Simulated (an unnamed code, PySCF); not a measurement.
## One recipe, two programs

Each step was found twice, by two independent programs: unnamed code (Cholesky-factored integrals) and PySCF 2.14 (density fitting with its default auxiliary sets, JK sets also for MP2 and CCSD(T)), each with its own PBE0-D4/def2-TZVP structures. Gas-phase electronic energies, without zero-point energy, by CCSD(T) at an estimated basis limit (MP2 extrapolated from triple and quadruple zeta, plus CCSD(T) − MP2 in triple zeta); def2-TZVPP and QZVPP, frozen cores, on PBE0-D4/def2-TZVP structures. Extrapolation: Hartree–Fock as exp(−7.88 √X), correlation as X^−2.97. Barriers and step energies count from each program's own start structure, in kcal/mol.

| step | barrier, the unnamed code | barrier, PySCF | step energy, the unnamed code | step energy, PySCF |
| --- | --- | --- | --- | --- |
| C₂H₈Si (C[SiH2]C) → CH₄Si ([CH3][SiH]) + CH₄ | 75.51 | 75.16 | 53.04 | 52.89 |
| BH₂Cl ([BH2][Cl]) + CH₄O ([CH3][OH]) → CH₅BO ([BH2][O][CH3]) + HCl | 21.42 | 21.48 | 0.20 | 0.49 |
| SiH₃F ([F][SiH3]) + NH₃ → SiNH₅ ([NH2][SiH3]) + HF | 31.59 | 31.38 | 13.55 | 13.43 |
| CH₄AlCl ([CH3][AlH][Cl]) → AlCl + CH₄ | 81.26 | 80.95 | 11.73 | 11.50 |
| BNH₃ClO ([NH2][B]([OH])[Cl]) → BNHCl ([NH][B][Cl]) + H₂O (still joined by a long B–O bond) | 70.82 | 70.62 | 66.75 | 66.62 |

(1) Where do the two programs differ most in the barrier, and how do such differences compare with 1 kcal/mol (0.043 eV)?

No T1 diagnostic of these runs exceeds 0.014. The restricted Hartree–Fock reference is unstable towards an unrestricted one at one or more of these structures. A large double-excitation amplitude points to some diradical character; no triplet was computed.

Answers

(1) For C₂H₈Si (C[SiH2]C) → CH₄Si ([CH3][SiH]) + CH₄, by 0.35 kcal/mol. All differences lie under 1 kcal/mol.

Labels in which every atom is bracketed show which atoms are joined, not bond orders.

Wall time of the runs with 7 to 11 atoms in the input, where recorded: CCSD(T)/def2-TZVPP in the unnamed code (15 runs), 33 to 65 s each on 2 to 4 threads. They ran on various Arm Neoverse and Intel Xeon processors (where recorded). The times give a sense of scale. Some hosts were shared, and the unnamed code was a development build.
